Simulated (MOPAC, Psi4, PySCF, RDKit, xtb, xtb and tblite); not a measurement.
Two geometries of C5H11BO2, SMILES CC(C)/C=C\B(O)O, relaxed at GFN2-xTB with one dihedral held; other torsions can differ between them too.

Structure A

```
19

C      1.5543    -0.4271    -1.3075
C      0.9054    -0.2840     0.0739
C      1.9806    -0.2755     1.1618
C      0.1106     0.9890     0.1306
C     -1.2150     1.0943     0.0978
B     -2.2899    -0.0475    -0.0534
O     -3.4932     0.1485     0.5302
O     -2.1249    -1.1944    -0.7758
H      2.1066    -1.3621    -1.3745
H      0.8028    -0.4083    -2.0949
H      2.2466     0.3938    -1.4826
H      0.2444    -1.1372     0.2537
H      2.5511    -1.2016     1.1397
H      1.5243    -0.1733     2.1437
H      2.6675     0.5551     1.0123
H      0.7222     1.8809     0.2175
H     -1.6299     2.0914     0.1863
H     -4.1128    -0.5672     0.3827
H     -1.2797    -1.3020    -1.2073
```

Structure B

```
19

C     -1.6662    -0.3723    -1.3374
C     -0.8910    -0.2634    -0.0225
C     -1.8522    -0.3275     1.1672
C     -0.1245     1.0268     0.0032
C      1.1967     1.1320     0.0820
B      2.2291    -0.0611     0.1525
O      3.1597    -0.1683    -0.8181
O      2.2459    -0.9941     1.1508
H     -2.2174    -1.3093    -1.3775
H     -0.9816    -0.3344    -2.1815
H     -2.3743     0.4488    -1.4296
H     -0.1881    -1.1002     0.0357
H     -2.4000    -1.2673     1.1636
H     -1.3096    -0.2465     2.1071
H     -2.5700     0.4887     1.1164
H     -0.7458     1.9133    -0.0626
H      1.6234     2.1278     0.0506
H      3.7560    -0.9094    -0.7003
H      1.5725    -0.9018     1.8218
```

Which is lower in energy at the level PBE0-D3(BJ)/def2-SVP // GFN2-xTB run with Psi4 1.11, and by how much?

A is lower, by 3.09 kJ/mol (dihedral C4–C5–B6–O7: 150° in A, 120° in B).

E(B) − E(A) in kJ/mol at the other levels, on the same two geometries: GFN2-xTB (xtb and tblite) 1.11; PBE0/def2-SVP // GFN2-xTB (Psi4) 2.85; PBE/def2-SVP // GFN2-xTB (Psi4) 3.34; PBE-D3(BJ)/def2-SVP // GFN2-xTB (Psi4) 3.71; UFF // GFN2-xTB (RDKit) 5.61; PM7, restricted, heats of formation // GFN2-xTB (MOPAC) 0.30; PM6, restricted, heats of formation // GFN2-xTB (MOPAC) -0.17; GFN1-xTB // GFN2-xTB (xtb) 2.02; restricted B3LYP/6-31G*, spherical d, density fitting // GFN2-xTB (PySCF) 3.89; restricted Hartree-Fock/3-21G, density fitting // GFN2-xTB (PySCF) 2.28; restricted B3LYP/3-21G, density fitting // GFN2-xTB (PySCF) 4.09; restricted Hartree-Fock/LANL2DZ, density fitting // GFN2-xTB (PySCF) 4.38.
